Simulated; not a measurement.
All-electron atom: the curium ion Cm2+ in [Rn] 5f7 6f1 (not the ground configuration).

Calculated with a radial shooting solver on a logarithmic mesh with Libxc functionals: Dirac Kohn-Sham, PBEsol, spin-unpolarised, spherical densities, point nucleus; open shells fill j = l - 1/2 first.

Energy parts (hartree):
total: -31357.8871
kinetic: 39488.4950
electron-nucleus: -81881.5786
Hartree: 11545.6744
exchange-correlation: -510.4780

Orbitals (lengths in bohr, moments of r in powers of bohr; <r^-3> diverges for s and p1/2):
| orbital | occ. | eigenvalue (hartree) | <r^-3> |
|---|---|---|---|
| 1s1/2 | 2 | -4726.714 | - |
| 2s1/2 | 2 | -897.8994 | - |
| 2p1/2 | 2 | -866.7035 | - |
| 2p3/2 | 4 | -692.4308 | 41280 |
| 3s1/2 | 2 | -230.3065 | - |
| 3p1/2 | 2 | -216.1861 | - |
| 3p3/2 | 4 | -175.5787 | 10430 |
| 3d3/2 | 4 | -153.7176 | 1865 |
| 3d5/2 | 6 | -145.6918 | 1398 |
| 4s1/2 | 2 | -60.70490 | - |
| 4p1/2 | 2 | -54.27783 | - |
| 4p3/2 | 4 | -43.45968 | 2818 |
| 4d3/2 | 4 | -33.38291 | 477.3 |
| 4d5/2 | 6 | -31.42534 | 347.7 |
| 4f5/2 | 6 | -18.15265 | 88.18 |
| 4f7/2 | 8 | -17.62410 | 82.04 |
| 5s1/2 | 2 | -14.34966 | - |
| 5p1/2 | 2 | -11.77625 | - |
| 5p3/2 | 4 | -9.07787 | 699.4 |
| 5d3/2 | 4 | -5.33524 | 99.96 |
| 5d5/2 | 6 | -4.93330 | 71.58 |
| 6s1/2 | 2 | -2.73494 | - |
| 6p1/2 | 2 | -1.97161 | - |
| 6p3/2 | 4 | -1.52452 | 110.6 |
| 5f5/2 | 6 | -0.94932 | 9.121 |
| 5f7/2 | 1 | -0.89749 | 8.244 |
| 6f5/2 | 1 | -0.22685 | 0.1977 |
| 6f7/2 | 0 | -0.22571 | 0.1950 |

The highest occupied level is 6f5/2 at -6.173 eV. The density falls to 0.001 e/bohr^3 at r = 3.91 bohr.

Run on one thread of a shared host, so times are rough (Arm Neoverse V2): 0.23 s of CPU time, 0.23 s wall, 15 iterations on 2587 mesh points.
